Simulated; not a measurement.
Consider the ligand exchange at a Ge–C bond: `C=[CH][GeH2][OH]` + HI → `[OH][GeH2][I]` + ethylene.

Calculated with an electronic-structure code (gas phase, PBE0-D4/def2-TZVP geometries, no zero-point term in ΔE). CCSD(T)/CBS is the MP2 limit (def2-TZVPP, def2-QZVPP) plus CCSD(T) − MP2 in def2-TZVPP, frozen cores. This one scheme is used for every species. Functionals use def2-TZVPP. B3LYP here is the variant with VWN-RPA as its local correlation; programs differ in this. Elements past krypton have def2 core potentials. For Ge, I outer-core shells are correlated without core-valence functions, which leaves a few kJ/mol of doubt a bond. Scalar relativity is left out up to krypton. Each species was taken in one conformer, which may not be the lowest.

(1) Is it downhill or uphill in electronic energy at CCSD(T)/CBS, and by how much? (Estimate.)

(2) What do these levels give: PBE0-D4, B3LYP-D4, ωB97X-V, B2PLYP, r2SCAN, B3LYP, MP2/def2-TZVPP, CCSD(T)/def2-TZVPP, MP2/def2-QZVPP, HF/CBS(def2), MP2/CBS(def2), CCSD/CBS(def2)? (An estimate is asked.)

Largest T1 diagnostic among the species: 0.012.

Results:

(1) The program gave: Downhill: ΔE = -97.8 kJ/mol.

(2) Computed: PBE0-D4 -102.2, B3LYP-D4 -101.6, ωB97X-V -97.5, B2PLYP -100.8, r2SCAN -102.9, B3LYP -103.6, MP2/def2-TZVPP -96.5, CCSD(T)/def2-TZVPP -90.2, MP2/def2-QZVPP -101.3, HF/CBS(def2) -111.5, MP2/CBS(def2) -104.0, CCSD/CBS(def2) -98.9 kJ/mol.

In def2-TZVPP, CCSD(T) changes the Hartree–Fock value by +19.9 kJ/mol (the triples alone add +1.1 kJ/mol) and MP2 changes it by +13.6 kJ/mol.

Wall times of runs on species here (2 to 10 atoms): PBE0-D4/def2-TZVPP single point (4 runs), 0.35 to 5.5 s each; wB97X-V/def2-TZVPP single point (4 runs), 0.9 to 15 s each; PBE0-D4/def2-TZVP vibrational analysis (3 runs), 3.6 s to 2.5 min each; CCSD(T)/def2-TZVPP single point (4 runs), 0.8 s to 2.4 min each. They ran on 2 to 4 threads of AMD EPYC 7R13 or Arm Neoverse V2 (where recorded). Some hosts were shared, and the program was a development build.
